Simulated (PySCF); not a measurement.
Isomers of C5H12OSi2, mass 144.043 u with the commonest isotopes. Method used: PBE0/pcSseg-1 in PySCF (dipole) on a GFN2-xTB geometry, gas phase. One conformer each, none proved a minimum here; rigid rotors.

Question: Order these by dipole moment, largest first.
A. `[CH3:1][SiH2:2][C@@H:3]1[CH2:4][C:5](=[O:6])[C@@H:7]1[SiH3:8]` with C1–Si2–C3–C4 -67°, Si2–C3–C4–C5 -136°, C3–C4–C5–O6 -169°, C4–C5–C7–Si8 111°, Si2–C3–C7–C5 132°
B. `[CH2:1]=[CH:2][C:3](=[CH2:4])[O:5][SiH2:6][CH2:7][SiH3:8]` with C1–C2–C3–C4 177°, C2–C3–O5–Si6 -177°, C3–O5–Si6–C7 74°, O5–Si6–C7–Si8 -69°
C. `[CH2:1]=[C:2]([CH:3]=[O:4])[Si@H:5]([CH3:6])[SiH2:7][CH3:8]` with C1–C2–C3–O4 167°, C1–C2–Si5–C6 3°, C2–Si5–Si7–C8 -104°
D. `[CH3:1][CH2:2][C@:3]1([SiH3:4])[CH:5]=[CH:6][O:7][SiH2:8]1` with C1–C2–C3–Si4 173°

Answer: A (2.99 D), C (2.75 D), D (1.23 D), B (0.56 D).

Question: Order these by rotational constant A, smallest first.
A. `[CH3:1][CH2:2][C@:3]1([SiH3:4])[CH:5]=[CH:6][O:7][SiH2:8]1` with C1–C2–C3–Si4 173°
B. `[CH3:1][SiH2:2][C@@H:3]1[CH2:4][C:5](=[O:6])[C@@H:7]1[SiH3:8]` with C1–Si2–C3–C4 -67°, Si2–C3–C4–C5 -136°, C3–C4–C5–O6 -169°, C4–C5–C7–Si8 111°, Si2–C3–C7–C5 132°
C. `[CH2:1]=[C:2]([CH:3]=[O:4])[Si@H:5]([CH3:6])[SiH2:7][CH3:8]` with C1–C2–C3–O4 167°, C1–C2–Si5–C6 3°, C2–Si5–Si7–C8 -104°
D. `[CH2:1]=[CH:2][C:3](=[CH2:4])[O:5][SiH2:6][CH2:7][SiH3:8]` with C1–C2–C3–C4 177°, C2–C3–O5–Si6 -177°, C3–O5–Si6–C7 74°, O5–Si6–C7–Si8 -69°

Answer: A (1610 MHz), C (1683 MHz), B (2131 MHz), D (2279 MHz).

Question: Order these by rotational constant C, largest first.
A. `[CH3:1][SiH2:2][C@@H:3]1[CH2:4][C:5](=[O:6])[C@@H:7]1[SiH3:8]` with C1–Si2–C3–C4 -67°, Si2–C3–C4–C5 -136°, C3–C4–C5–O6 -169°, C4–C5–C7–Si8 111°, Si2–C3–C7–C5 132°
B. `[CH2:1]=[CH:2][C:3](=[CH2:4])[O:5][SiH2:6][CH2:7][SiH3:8]` with C1–C2–C3–C4 177°, C2–C3–O5–Si6 -177°, C3–O5–Si6–C7 74°, O5–Si6–C7–Si8 -69°
C. `[CH3:1][CH2:2][C@:3]1([SiH3:4])[CH:5]=[CH:6][O:7][SiH2:8]1` with C1–C2–C3–Si4 173°
D. `[CH2:1]=[C:2]([CH:3]=[O:4])[Si@H:5]([CH3:6])[SiH2:7][CH3:8]` with C1–C2–C3–O4 167°, C1–C2–Si5–C6 3°, C2–Si5–Si7–C8 -104°

Answer: C (1071 MHz), D (755.9 MHz), A (700.6 MHz), B (665.0 MHz).

```csv
SMILES,point group,Ia (u·Å²),Ib (u·Å²),Ic (u·Å²),κ,μa (D),μb (D),μc (D)
CC[C@]1([SiH3])C=CO[SiH2]1,C1,313.98,364.39,471.80,0.17,0.76,0.96,0.06
C=C(C=O)[Si@H](C)[SiH2]C,C1,300.24,454.14,668.57,-0.23,2.51,1.02,0.48
C[SiH2][C@@H]1CC(=O)[C@@H]1[SiH3],C1,237.12,542.86,721.39,-0.68,2.87,0.51,0.68
C=CC(=C)O[SiH2]C[SiH3],C1,221.72,650.73,759.95,-0.86,0.46,0.07,0.30
```

Timing: 4 timed runs behind this (PBE0/pcSseg-1 NMR shielding; inputs of 20 atoms) took 48 s to 3.1 min of wall time each, on one thread of Arm Neoverse N1 or Intel Xeon at 2.5 GHz (where recorded). Some hosts were shared with other jobs, which can slow a run.
